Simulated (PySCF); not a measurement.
HO₂, charge -1, singlet, geometry from GFN2-xTB (a state made from the parent by changing its charge); CCSD(T)/6-311G** (PySCF).

Here is a job for PySCF.
```python
from pyscf import gto, scf, cc

mol = gto.Mole()
mol.atom = '''
    O     0.699419   -0.352857    0.015692
    O    -0.551087    0.393866   -0.018706
    H    -1.186652   -0.328075    0.024114
'''
mol.basis = '6-311g**'
mol.charge = -1
mol.spin = 0
mol.verbose = 4
mol.build()

mf = scf.RHF(mol)
mf.kernel()

mycc = cc.CCSD(mf, frozen=2)
mycc.kernel()
et = mycc.ccsd_t()
print('E(CCSD(T)) = %.10f' % (mycc.e_tot + et))
```

Output, abridged:

```
PySCF version 2.14.0

[INPUT] verbose = 4
[INPUT] num. atoms = 3
[INPUT] num. electrons = 18
[INPUT] charge = -1
[INPUT] spin (= nelec alpha-beta = 2S) = 0
[INPUT] symmetry False subgroup None
[INPUT] Mole.unit = angstrom
[INPUT] Symbol           X                Y                Z      unit          X                Y                Z       unit  Magmom
[INPUT]  1 O      0.699419000000  -0.352857000000   0.015692000000 AA    1.321710356317  -0.666803091136   0.029653582347 Bohr   0.0
[INPUT]  2 O     -0.551087000000   0.393866000000  -0.018706000000 AA   -1.041403500808   0.744298869778  -0.035349216886 Bohr   0.0
[INPUT]  3 H     -1.186652000000  -0.328075000000   0.024114000000 AA   -2.242447285167  -0.619971898317   0.045568855768 Bohr   0.0

nuclear repulsion = 29.8876031218618
number of shells = 20
number of NR pGTOs = 70
number of NR cGTOs = 42
basis = 6-311g**
ecp = {}

******** <class 'pyscf.scf.hf.RHF'> ********
method = RHF
initial guess = minao
damping factor = 0
level_shift factor = 0
DIIS = <class 'pyscf.scf.diis.CDIIS'>
diis_start_cycle = 1
diis_space = 8
diis_damp = 0
SCF conv_tol = 1e-09
SCF conv_tol_grad = None
SCF max_cycles = 50
direct_scf = True
direct_scf_tol = 1e-13
Set gradient conv threshold to 3.16228e-05
Initial guess from minao.
init E= -149.85471775946
  HOMO = -0.30726270980786  LUMO = -0.000480731654192823  gap/eV = 8.34796
cycle= 1 E= -150.101668315457  delta_E= -0.247  |g|= 0.583  |ddm|= 1.33
  HOMO = 0.0605271455867136  LUMO = 0.364996396662107  gap/eV = 8.28503
cycle= 2 E= -150.158849258961  delta_E= -0.0572  |g|= 0.338  |ddm|= 0.633
  HOMO = -0.0575448977072429  LUMO = 0.380360324005494  gap/eV = 11.91601
cycle= 3 E= -150.176982435773  delta_E= -0.0181  |g|= 0.0502  |ddm|= 0.191
  HOMO = -0.0635522295030926  LUMO = 0.386560955755499  gap/eV = 12.24820
cycle= 4 E= -150.177911267185  delta_E= -0.000929  |g|= 0.0294  |ddm|= 0.0433
  HOMO = -0.0660675633239355  LUMO = 0.390059043012712  gap/eV = 12.41184
cycle= 5 E= -150.178198568849  delta_E= -0.000287  |g|= 0.00938  |ddm|= 0.0264
  HOMO = -0.0685964650810434  LUMO = 0.390907439973688  gap/eV = 12.50374
cycle= 6 E= -150.178258320348  delta_E= -5.98e-05  |g|= 0.00242  |ddm|= 0.0149
  HOMO = -0.0686934558520751  LUMO = 0.391233716836084  gap/eV = 12.51526
cycle= 7 E= -150.178261983964  delta_E= -3.66e-06  |g|= 0.000503  |ddm|= 0.00451
  HOMO = -0.0687771537653749  LUMO = 0.391262083126342  gap/eV = 12.51831
cycle= 8 E= -150.17826218802  delta_E= -2.04e-07  |g|= 0.000178  |ddm|= 0.00116
  HOMO = -0.0687624718252786  LUMO = 0.391263013626592  gap/eV = 12.51793
cycle= 9 E= -150.178262228477  delta_E= -4.05e-08  |g|= 7.47e-05  |ddm|= 0.000501
  HOMO = -0.0687597906383311  LUMO = 0.391263804728055  gap/eV = 12.51788
cycle= 10 E= -150.178262236993  delta_E= -8.52e-09  |g|= 2.04e-05  |ddm|= 0.000271
  HOMO = -0.0687618385278534  LUMO = 0.391263254838286  gap/eV = 12.51792
cycle= 11 E= -150.178262237596  delta_E= -6.03e-10  |g|= 5.78e-06  |ddm|= 7.72e-05
  HOMO = -0.0687615108996393  LUMO = 0.391263294429912  gap/eV = 12.51791
Extra cycle  E= -150.178262237627  delta_E= -3.06e-11  |g|= 3.27e-06  |ddm|= 1.21e-05
converged SCF energy = -150.178262237627

******** <class 'pyscf.cc.ccsd.CCSD'> ********
CC2 = 0
CCSD nocc = 7, nmo = 40
frozen orbitals 2
max_cycle = 50
direct = 0
conv_tol = 1e-07
conv_tol_normt = 1e-05
diis_space = 6
diis_start_cycle = 0
diis_start_energy_diff = 1e+09
Init t2, MP2 energy = -150.580624530925  E_corr(MP2) -0.402362293298495
Init E_corr(CCSD) = -0.402362293304974
cycle = 1  E_corr(CCSD) = -0.398437415743461  dE = 0.00392487756  norm(t1,t2) = 0.0418924
cycle = 2  E_corr(CCSD) = -0.409321163111679  dE = -0.0108837474  norm(t1,t2) = 0.0161729
cycle = 3  E_corr(CCSD) = -0.409855721189843  dE = -0.000534558078  norm(t1,t2) = 0.00688348
cycle = 4  E_corr(CCSD) = -0.411321934923939  dE = -0.00146621373  norm(t1,t2) = 0.00299648
cycle = 5  E_corr(CCSD) = -0.411369946980147  dE = -4.80120562e-05  norm(t1,t2) = 0.000754057
cycle = 6  E_corr(CCSD) = -0.411268552551569  dE = 0.000101394429  norm(t1,t2) = 0.000260348
cycle = 7  E_corr(CCSD) = -0.411272787205774  dE = -4.23465421e-06  norm(t1,t2) = 9.87825e-05
cycle = 8  E_corr(CCSD) = -0.411275844730141  dE = -3.05752437e-06  norm(t1,t2) = 3.66253e-05
cycle = 9  E_corr(CCSD) = -0.411274363396431  dE = 1.48133371e-06  norm(t1,t2) = 1.87979e-05
cycle = 10  E_corr(CCSD) = -0.41127431504882  dE = 4.8347611e-08  norm(t1,t2) = 1.16421e-05
cycle = 11  E_corr(CCSD) = -0.411274397770014  dE = -8.27211947e-08  norm(t1,t2) = 4.3188e-06
CCSD converged
E(CCSD) = -150.5895366353968  E_corr = -0.4112743977700142
CCSD(T) correction = -0.0117036281465143
E(CCSD(T)) = -150.6012402635
```
